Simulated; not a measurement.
In(H)2(nPr) (C3H9In), SMILES CC[CH2][InH2].

Coordinates come from a PBE-D3(BJ)/def2-SVP optimisation. The structure was generated by enumeration; whether it is a known compound was not checked. The def2 effective core potentials stand for the cores of In; spin–orbit coupling is left out. One conformer was computed; it need not be the lowest.

Two levels are set side by side: PBE/def2-SVPD and CAM-B3LYP/def2-SVPD. Energy differences of separate SCF runs at the same geometry; the states with an electron removed or added have multiplicity 2 and 2. Differences are taken from unrounded values.

```json
[
 {"quantity": "vertical ionisation energy (eV)", "CAM-B3LYP": "9.15", "PBE": "8.83", "PBE minus CAM-B3LYP": "-0.33"},
 {"quantity": "vertical singlet–triplet gap (eV)", "CAM-B3LYP": "4.15", "PBE": "3.81", "PBE minus CAM-B3LYP": "-0.34"}
]
```
